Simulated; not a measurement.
Reactions of F3HSeSi, SMILES `F[Si](F)(F)[SeH]`.

Isolated molecules relaxed with PBE0-D4/def2-TZVP; ΔE leaves out vibrations. CCSD(T)/CBS is the MP2 limit (def2-TZVPP, def2-QZVPP) plus CCSD(T) − MP2 in def2-TZVPP, frozen cores. This one scheme is used for every species. Functionals use def2-TZVPP. def2 core potentials past Kr. For Se, Sn outer-core shells are correlated without core-valence functions, which leaves a few kJ/mol of doubt a bond. Scalar relativity is left out up to krypton. Each species was taken in one conformer, which may not be the lowest.

```json
{"reaction": "`F[Si](F)(F)[SeH]` + `C1OCS1` → `[SeH]C1OCS1` + `F[SiH](F)F`", "HF/CBS(def2) (kcal/mol)": "22.8", "r2SCAN-D4 (kcal/mol)": "20.5", "PBE-D4 (kcal/mol)": "19.0"}
{"reaction": "`F[Si](F)(F)[SeH]` + `CBF` → `CB(F)[SeH]` + `F[SiH](F)F`", "HF/CBS(def2) (kcal/mol)": "-3.2", "r2SCAN-D4 (kcal/mol)": "-4.2", "PBE-D4 (kcal/mol)": "-4.1"}
{"reaction": "`F[Si](F)(F)[SeH]` + `C#C` → `C#C[Si](F)(F)F` + H₂Se", "HF/CBS(def2) (kcal/mol)": "1.5", "r2SCAN-D4 (kcal/mol)": "3.5", "PBE-D4 (kcal/mol)": "4.4"}
{"reaction": "`F[Si](F)(F)[SeH]` + `COCF` → `COC(F)[SeH]` + `F[SiH](F)F`", "HF/CBS(def2) (kcal/mol)": "26.3", "r2SCAN-D4 (kcal/mol)": "25.5", "PBE-D4 (kcal/mol)": "24.8"}
{"reaction": "`F[Si](F)(F)[SeH]` + `F[Si](F)(F)S` → `F[Si](F)(F)S[Si](F)(F)F` + H₂Se", "HF/CBS(def2) (kcal/mol)": "1.3", "r2SCAN-D4 (kcal/mol)": "-0.1", "PBE-D4 (kcal/mol)": "0.4"}
{"reaction": "`F[Si](F)(F)[SeH]` + `[CH3][SnH3]` → `[CH3][SnH2][SeH]` + `F[SiH](F)F`", "HF/CBS(def2) (kcal/mol)": "-9.9", "r2SCAN-D4 (kcal/mol)": "-6.2", "PBE-D4 (kcal/mol)": "-5.9"}
{"reaction": "`F[Si](F)(F)[SeH]` + `O[SiH](O)O` → `O[SiH](O)O[Si](F)(F)F` + H₂Se", "HF/CBS(def2) (kcal/mol)": "-26.1", "r2SCAN-D4 (kcal/mol)": "-18.5", "PBE-D4 (kcal/mol)": "-14.6"}
{"reaction": "`F[Si](F)(F)[SeH]` + `O[SiH](O)F` → `O[Si](O)(F)[SeH]` + `F[SiH](F)F`", "HF/CBS(def2) (kcal/mol)": "-0.9", "r2SCAN-D4 (kcal/mol)": "-1.0", "PBE-D4 (kcal/mol)": "-0.9"}
{"reaction": "`F[Si](F)(F)[SeH]` + `[CH3][AlH][OH]` → `[CH3][Al]([OH])[SeH]` + `F[SiH](F)F`", "HF/CBS(def2) (kcal/mol)": "-19.4", "r2SCAN-D4 (kcal/mol)": "-17.2", "PBE-D4 (kcal/mol)": "-16.1"}
{"reaction": "`F[Si](F)(F)[SeH]` + CH₃SH → `CS[Si](F)(F)F` + H₂Se", "HF/CBS(def2) (kcal/mol)": "-0.4", "r2SCAN-D4 (kcal/mol)": "-1.5", "PBE-D4 (kcal/mol)": "-1.1"}
```

Problem. Give the CCSD(T)/CBS values in the same order. (An estimate is asked.)

Solution. The calculation gave: 19.8, -4.3, 3.7, 25.1, 1.1, -8.7, -19.1, -1.2, -18.1, -0.7 kcal/mol.

Largest T1 diagnostic: 0.013, for `C#C`.

Wall times of runs on species here (3 to 11 atoms): PBE-D4/def2-TZVPP single point (23 runs), 0.4 to 4.8 s each on 2 to 4 threads, plus one NVIDIA H100 GPU for 2 of the runs; r2SCAN-D4/def2-TZVPP single point (23 runs), 0.65 to 9 s each on 2 to 4 threads, plus one NVIDIA H100 GPU for 2 of the runs; PBE0-D4/def2-TZVP relaxation (23 runs), 2.4 to 92 s each on 2 to 4 threads, plus one NVIDIA H100 GPU for 2 of the runs; PBE0-D4/def2-TZVP vibrational analysis (21 runs), 4.5 s to 2.6 min each on 2 to 4 threads, plus one NVIDIA H100 GPU for 2 of the runs. They ran on various AMD EPYC, Arm Neoverse and Intel Xeon processors (where recorded). Some hosts and some GPUs were shared, and the program was a development build.
